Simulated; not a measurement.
# H2OSSi2: which of two structures lies lower

Structure I: `S=[Si]1O[SiH2]1`, a singlet. Structure II: a singlet given by its coordinates. Both are isolated molecules in the gas phase, relaxed with BLYP-D3(BJ)/def2-SVP.

I (Å):

```
atom    x (Å)   y (Å)    z (Å)
   O  -1.4592  1.9250  -0.2765
   S  -4.4122  0.4896  -1.0994
  Si  -2.7811  0.8605  -0.0710
  Si  -0.9816  1.1442   1.2342
   H  -0.9288  2.0620   2.4147
   H   0.2692  0.3283   1.1399
```

II (Å):

```xyz
6

O    -1.1215    2.1114    0.8270
S    -2.6443   -0.4692    0.6556
Si   -2.6457    1.5356    0.8346
Si   -0.0687    0.5868    0.7776
H    -3.7387    2.5235    1.0619
H    -0.0176    0.5158   -0.7686
```

Close contacts (Å): O1–Si3 1.63, O1–Si4 1.85, S2–Si3 2.01, S2–Si4 2.79, Si3–Si4 2.75, Si3–H5 1.49, Si4–H6 1.55.

Energies in hartree; the thermal terms are from BLYP-D3(BJ)/def2-SVP harmonic frequencies (ideal gas, rigid rotor, one conformer each, 298.15 K, 1 atm) and include the zero-point energy:

```
                                I            II
E, CCSD(T)/def2-TZVP  −1052.210201  −1052.208570
   zero-point energy      0.022566      0.021331
        H(298 K) − E      0.028905      0.027818
        G(298 K) − E     −0.006842     −0.008329
```

Q: Work out ΔE, ΔE₀, ΔH and ΔG for I → II in kcal/mol (1 Eh = 627.51 kcal/mol) and the equilibrium ratio [II]/[I].

A: 1. ΔE = −1052.208570 − (−1052.210201) = +0.001631 Eh = +1.02 kcal/mol.
2. ΔE₀ = ΔE + ΔZPE = +0.001631 + (−0.001235) Eh = +0.25 kcal/mol.
3. ΔH = ΔE + (−0.001087) Eh = +0.34 kcal/mol.
4. ΔG = ΔE + (−0.001487) Eh = +0.09 kcal/mol, so ΔS = (ΔH − ΔG)/T = +3.5 J/(mol K).
5. kT = 0.9442 mEh, so K = [II]/[I] = exp(−ΔG/kT) = exp(−0.15) ≈ 0.86.

The two are too close for this level to say which is favoured. An error of 1 kcal/mol in ΔG would change K by a factor of 5.4. BLYP-D3(BJ)/def2-SVP, HF/def2-TZVP gave ΔE the other sign. Mirror images and further conformers aren't counted.

Other levels gave ΔE = −2.4 (BLYP-D3(BJ)/def2-SVP); −1.3 (HF/def2-TZVP); +3.0 (MP2/def2-TZVP) kcal/mol. The correlated steps freeze 16 core orbitals. Programs: an electronic-structure code.

Time and hardware: 8 timed runs behind this (inputs of 6 atoms) took 5.4 to 30 s of wall time each (median 19 s), on 2 threads of Intel Xeon Platinum 8488C (Sapphire Rapids). Launch command: `dft run input.yaml --threads 2 --pin off --max-ram 4350MiB --events-out events.jsonl --progress --plain --runs-dir runs`. The hosts were shared, and the program was a development build.
